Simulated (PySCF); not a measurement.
PySCF input file for Ga2(mu-NH2)2(Me)4 (C4H16Ga2N2), SMILES [CH3][Ga]([CH3])[NH2].[CH3][Ga]([CH3])[NH2] (of the two monomers; the molecule is their bridged dimer), neutral, multiplicity 1, C-PCM-B3LYP/def2-SVP. Geometry: PBE0-D3(BJ)/def2-SVP. The isomer is the one that the SMILES or the coordinates give; other isomers of the formula were not compared. The values are those of a single conformer.

```python
import numpy as np
from pyscf import gto, scf, dft
from pyscf.solvent import pcm

mol = gto.M(
    atom='''
    Ga    1.47517892   -0.00000000    0.00031074
    Ga   -1.47517892   -0.00000000    0.00031074
    N    -0.00000000    1.38926817    0.00383001
    H    -0.00000000    2.00061211   -0.81184555
    H    -0.00000000    1.99647587    0.82259405
    C     2.36236711    0.00000000    1.76645684
    H     3.00309398   -0.88687790    1.89530390
    H     1.62376997    0.00000000    2.58468643
    H     3.00309398    0.88687790    1.89530389
    C     2.35135008   -0.00000000   -1.77132242
    H     2.99125194   -0.88687294   -1.90422088
    H     2.99125194    0.88687293   -1.90422090
    H     1.60757453   -0.00000000   -2.58485063
    N    -0.00000000   -1.38926816    0.00383002
    H     0.00000000   -2.00061212   -0.81184554
    H    -0.00000000   -1.99647587    0.82259407
    C    -2.36236711    0.00000000    1.76645684
    H    -3.00309398   -0.88687789    1.89530389
    H    -3.00309398    0.88687790    1.89530388
    H    -1.62376998    0.00000000    2.58468643
    C    -2.35135007   -0.00000000   -1.77132242
    H    -2.99125194   -0.88687293   -1.90422090
    H    -1.60757452   -0.00000000   -2.58485063
    H    -2.99125194    0.88687294   -1.90422090
    ''',
    basis='def2-SVP',
    charge=0,
    spin=0,
    max_memory=1600,
    verbose=3,
)
mf = dft.RKS(mol, xc='b3lyp').density_fit(auxbasis='def2-universal-jkfit')
mf.grids.level = 3
mf.conv_tol = 1e-9
mf.max_cycle = 100
mf.kernel()
res = {}
for name, eps in {'water': 78.355, 'tetrahydrofuran': 7.4257, 'chloroform': 4.7113}.items():
    s = mf.PCM()
    s.with_solvent.method, s.with_solvent.eps, s.with_solvent.lebedev_order = 'C-PCM', eps, 17
    s.kernel(mf.make_rdm1())
    res[name] = (s.e_tot, eps, s.dip_moment(), s.mo_energy, s.converged)
    print(f'{name}: electrostatic solvation free energy {(s.e_tot - mf.e_tot) * 627.509474:.3f} kcal/mol')
```

Output:

```
converged SCF energy = -4120.804674434

WARN: PCM is an experimental feature. It is still in testing.
Features and APIs may be changed in the future.

converged SCF energy = -4120.81088486266
Dipole moment(X, Y, Z, Debye): -0.00000, -0.00000,  0.01592
water: electrostatic solvation free energy -3.897 kcal/mol

WARN: PCM is an experimental feature. It is still in testing.
Features and APIs may be changed in the future.

converged SCF energy = -4120.81002736544
Dipole moment(X, Y, Z, Debye): -0.00000, -0.00000,  0.01513
tetrahydrofuran: electrostatic solvation free energy -3.359 kcal/mol

WARN: PCM is an experimental feature. It is still in testing.
Features and APIs may be changed in the future.

converged SCF energy = -4120.80949707906
Dipole moment(X, Y, Z, Debye): -0.00000, -0.00000,  0.01467
chloroform: electrostatic solvation free energy -3.026 kcal/mol
```

The run converged.

Cost: about 6 core-minutes (a rough figure).
